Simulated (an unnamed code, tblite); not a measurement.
Removing and adding an electron: Ti(NMe2)4 (C₈H₂₄N₄Ti). Charge 0, multiplicity 1. Geometry: r2SCAN-D4/def2-SVP. The unnamed code, gas phase; energy differences of separate SCF runs; the oxidised species was run as a doublet alone; the reduced species was run as a doublet alone.

Cartesian coordinates in Å:
```
Ti 0.000 0.000 0.000
N 1.214 -1.456 0.239
C 0.784 -2.550 1.080
C 2.498 -1.678 -0.377
H 0.722 -3.510 0.521
H -0.217 -2.347 1.501
H 1.476 -2.718 1.933
H 2.768 -0.830 -1.025
H 3.305 -1.803 0.377
H 2.503 -2.596 -1.005
N -0.012 1.079 1.577
C -0.585 2.402 1.474
C 0.556 0.801 2.872
H -1.427 2.549 2.184
H -0.976 2.579 0.456
H 0.161 3.200 1.687
H 1.000 -0.207 2.891
H 1.357 1.526 3.138
H -0.205 0.855 3.680
N -1.760 -0.672 -0.320
C -1.894 -1.776 -1.244
C -3.003 -0.294 0.302
H -2.310 -2.684 -0.756
H -0.910 -2.049 -1.668
H -2.566 -1.529 -2.094
H -2.845 0.532 1.014
H -3.757 0.038 -0.444
H -3.461 -1.138 0.864
N 0.558 1.049 -1.497
C -0.050 1.171 -2.797
C 1.694 1.924 -1.310
H -0.399 2.208 -2.997
H -0.923 0.505 -2.880
H 0.658 0.910 -3.613
H 2.103 1.818 -0.289
H 2.516 1.698 -2.023
H 1.427 2.995 -1.453
```

The xTB rows come from tblite. Correlated methods freeze 17 core orbitals; core or outer-core shells of Ti are correlated, in sets that lack core-valence functions. Single mean-field runs in def2-TZVP are fitted with def2-universal-jkfit. HOMO above LUMO, or a gap near zero within one spin, warns that the state may not be the lowest or that an electron is smeared out.

| level | −HOMO (eV) | vertical IE (eV) | −LUMO (eV) | vertical EA (eV) | HOMO–LUMO gap (eV) | IE − EA (eV) | remarks |
| --- | --- | --- | --- | --- | --- | --- | --- |
| GFN2-xTB | 8.35 | 10.58 | 6.24 | 3.76 | 2.12 | 6.82 | – |
| PBE-D4/def2-TZVP | 4.57 | 6.70 | 1.48 | – | 3.09 | – | gap within one spin near zero (+1 doublet) |
| B2PLYP/def2-TZVP | – | – | – | -0.90 | – | – | test for broken spin undecided (singlet) |

(1) Estimate the rows for GFN1-xTB, PBE0-D4/def2-TZVP.

Answers

(1) 
```
            level  −HOMO (eV)  vertical IE (eV)  −LUMO (eV)  vertical EA (eV)  HOMO–LUMO gap (eV)  IE − EA (eV)                       remarks
         GFN1-xTB        9.71             11.90        8.01              5.61                1.70          6.29                             –
PBE0-D4/def2-TZVP        5.79              7.15        0.50             -0.45                5.29          7.60  HOMO above zero (-1 doublet)
```

Relaxing the reduced species (r2SCAN-D4/def2-SVP) changes its energy by -0.72 eV at PBE0-D4/def2-TZVP, so the adiabatic electron affinity to this nearest minimum is 0.27 eV. The highest occupied level of the relaxed charge -1 doublet lies above zero (up to 0.17 eV). Energy differences disagree on whether the electron is bound (positive means bound): 0.27 eV (each at its own geometry, to the charge 0 singlet, at PBE0-D4/def2-TZVP), but -0.09 eV at PBE-D4/def2-TZVP.  Run but left out: B2PLYP/def2-TZVP (charge +1 doublet: ⟨S²⟩ 0.91, where a pure state has 0.75); PBE-D4/def2-TZVP (charge -1 doublet: an occupied level 0.05 eV above an empty one).   A HOMO above zero means that the electron is unbound at that level or that self-interaction error raises the level; the energy of removing that electron tells which. Raw xTB energy differences between charge states are shifted by several eV; the methods need an empirical correction for them. Sets without diffuse functions give affinities that are too small. A negative affinity means that the extra electron isn't bound; its size then hangs on the basis.

Run times (inputs of 37 atoms), wall time on AMD EPYC 7R13: PBE-D4/def2-TZVP single point in the unnamed code (2 runs), 4.8 to 7 s each on one NVIDIA H100 GPU, with 2 threads; PBE0-D4/def2-TZVP single point in the unnamed code (4 runs), 6 to 16 s each on one NVIDIA H100 GPU, with 2 threads. The hosts and some GPUs were shared, and the unnamed code was a development build.
